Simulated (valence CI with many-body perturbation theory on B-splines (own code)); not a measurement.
# Hyperfine factors and g values of Ac⁷⁶⁺

Calculated by configuration interaction combined with many-body perturbation theory (CI+MBPT): three valence electrons over a frozen Dirac-Fock core [Ne], radial functions for each j: 11 s, 11 p, 10 d, 8 f, 5 g, 2 h, with the one-electron correlation potential Σ1, the two-electron term Σ2, the three-electron term Σ3, Breit, model QED; selected CI, second order for the rest, scaled by the run's own slope (own B-spline code, finite nucleus).

No measured spectrum was set against this ion. As an estimate, large intervals hold to a few tenths of a per cent, small ones and those within an open d or f shell to about a per cent.

A/g_I is the dipole constant over the nuclear g factor μ/I (μ in nuclear magnetons, uniformly magnetised nucleus), B/Q the quadrupole constant per barn. Both hold the static response of the core; the bare values leave it out. Large factors of s and p1/2 electrons are usually good to 5 to 10 %; those of open d and f shells near neutrality can be off by tens of per cent, and small factors of p3/2, d and f electrons come from cancelling terms and can be off by a factor of two or in sign, in half-filled shells by more. B is blank for J = 1/2, where it vanishes, and for nearly pure S terms. Energies count from the lowest level.

Levels are named by their leading jj configuration (3d3/2^4 stands for four electrons in 3d with j = 3/2), which in mixed levels can hold well under half, so a name can repeat and another be missing. Letters in brackets count levels of one name in rising energy.

| Level | E (Ry) | g | A/g_I (MHz) | A/g_I bare | B/Q (MHz/b) | B/Q bare |
| --- | --- | --- | --- | --- | --- | --- |
| (3s^2 3p1/2) J=1/2 | 0.00 | 0.636 | 5260000 | 5180000 |  |  |
| (3s 3p1/2^2) J=1/2 | 16.84 | 2.038 | 1.50e+07 | 1.47e+07 |  |  |
| (3s^2 3p3/2) J=3/2 | 65.64 | 1.313 | 425000 | 423000 | 883000 | 874000 |
| (3s 3p1/2 3p3/2) J=3/2 [a] | 79.51 | 1.601 | 3080000 | 3030000 | 721000 | 714000 |
| (3s 3p1/2 3p3/2) J=5/2 | 81.26 | 1.318 | 4270000 | 4200000 | 785000 | 777000 |
| (3s 3p1/2 3p3/2) J=3/2 [b] | 82.93 | 0.967 | 537000 | 536000 | 346000 | 343000 |
| (3s 3p1/2 3p3/2) J=1/2 | 84.09 | 1.286 | -6020000 | -5900000 |  |  |
| (3s^2 3d3/2) J=3/2 | 87.71 | 0.834 | 27400 | 37000 | 237000 | 239000 |
| (3s 3p1/2 3d3/2) J=3/2 [a] | 98.80 | 0.716 | -782000 | -759000 | 297000 | 298000 |
| (3p1/2^2 3p3/2) J=3/2 | 100.24 | 1.054 | 636000 | 633000 | 571000 | 565000 |
| (3s^2 3d5/2) J=5/2 | 100.72 | 1.183 | 127000 | 131000 | 178000 | 181000 |
| (3s 3p1/2 3d3/2) J=5/2 | 100.80 | 1.002 | 4170000 | 4100000 | 108000 | 112000 |
| (3s 3p1/2 3d3/2) J=1/2 | 103.39 | 0.410 | -6370000 | -6240000 |  |  |
| (3s 3p1/2 3d3/2) J=3/2 [b] | 104.37 | 1.260 | 3480000 | 3430000 | 222000 | 221000 |
| (3s 3p1/2 3d5/2) J=5/2 [a] | 114.93 | 1.343 | 1380000 | 1370000 | 168000 | 171000 |
| (3s 3p1/2 3d5/2) J=7/2 | 116.38 | 1.223 | 2950000 | 2910000 | 91700 | 95600 |
| (3s 3p1/2 3d5/2) J=5/2 [b] | 117.31 | 1.028 | -46400 | -36800 | 168000 | 170000 |
| (3s 3p1/2 3d5/2) J=3/2 | 117.63 | 1.112 | -3780000 | -3700000 | 96900 | 98800 |
| (3p1/2^2 3d3/2) J=3/2 | 119.36 | 0.773 | 233000 | 235000 | 157000 | 160000 |
| (3p1/2^2 3d5/2) J=5/2 | 135.03 | 1.183 | 77000 | 87100 | 145000 | 148000 |
| (3s 3p3/2^2) J=5/2 | 146.17 | 1.434 | 3350000 | 3290000 | 105000 | 104000 |
| (3s 3p3/2^2) J=1/2 | 149.70 | 1.941 | 1.51e+07 | 1.48e+07 |  |  |
| (3s 3p3/2^2) J=3/2 | 150.36 | 1.183 | -2500000 | -2450000 | -84300 | -83300 |
| (3p1/2 3p3/2^2) J=5/2 | 164.10 | 1.185 | 2210000 | 2170000 | 52700 | 52300 |
| (3p1/2 3p3/2^2) J=3/2 | 164.85 | 1.423 | 226000 | 235000 | -23500 | -23600 |
| (3s 3p3/2 3d3/2) J=1/2 [a] | 166.28 | 1.482 | 1.01e+07 | 9880000 |  |  |
| (3s 3p3/2 3d3/2) J=3/2 [a] | 166.51 | 1.251 | 928000 | 921000 | 29500 | 26500 |
| (3s 3p3/2 3d3/2) J=1/2 [b] | 166.81 | 1.318 | 1590000 | 1570000 |  |  |
| (3s 3p3/2 3d3/2) J=7/2 | 167.15 | 1.199 | 2410000 | 2370000 | 1010000 | 1000000 |
| (3s 3p3/2 3d3/2) J=5/2 [a] | 167.26 | 1.163 | 911000 | 904000 | 453000 | 447000 |
| (3s 3p3/2 3d3/2) J=3/2 [b] | 169.98 | 0.994 | 826000 | 820000 | -441000 | -435000 |
| (3s 3p3/2 3d3/2) J=5/2 [b] | 170.98 | 0.979 | -324000 | -309000 | 437000 | 437000 |
| (3s 3p3/2 3d3/2) J=1/2 [c] | 171.68 | 0.613 | 3790000 | 3730000 |  |  |
| (3s 3p3/2 3d5/2) J=9/2 | 178.67 | 1.313 | 1860000 | 1830000 | 1070000 | 1060000 |
| (3s 3p3/2 3d5/2) J=5/2 [a] | 180.72 | 1.337 | 2830000 | 2780000 | -476000 | -470000 |
| (3s 3p3/2 3d5/2) J=7/2 [a] | 181.43 | 1.259 | 1240000 | 1220000 | 474000 | 472000 |
| (3s 3p3/2 3d5/2) J=3/2 [a] | 181.85 | 1.130 | -1450000 | -1410000 | -506000 | -500000 |
| (3p1/2 3p3/2 3d3/2) J=5/2 [a] | 182.38 | 0.944 | 1400000 | 1380000 | -63100 | -60900 |
| (3p1/2 3p3/2 3d3/2) J=3/2 [a] | 183.19 | 0.881 | 821000 | 813000 | -486000 | -480000 |
| (3s 3p3/2 3d5/2) J=7/2 [b] | 183.35 | 1.188 | -349000 | -334000 | 515000 | 514000 |

(1) Take the isotope of mass number 227, with I = 3/2, μ = 1.1 μN and Q = 1.74 b. What is the hyperfine structure of (3s^2 3p1/2) J=1/2?

## Answers

(1) From the table A = 3860000 MHz. Shifts from the centre of gravity in MHz: F = 1: -4820000, F = 2: 2900000.

Cost: the run behind this took 70 s of wall time on one thread of Intel Xeon Platinum 8488C (Sapphire Rapids). The host was shared, so the time is rough.
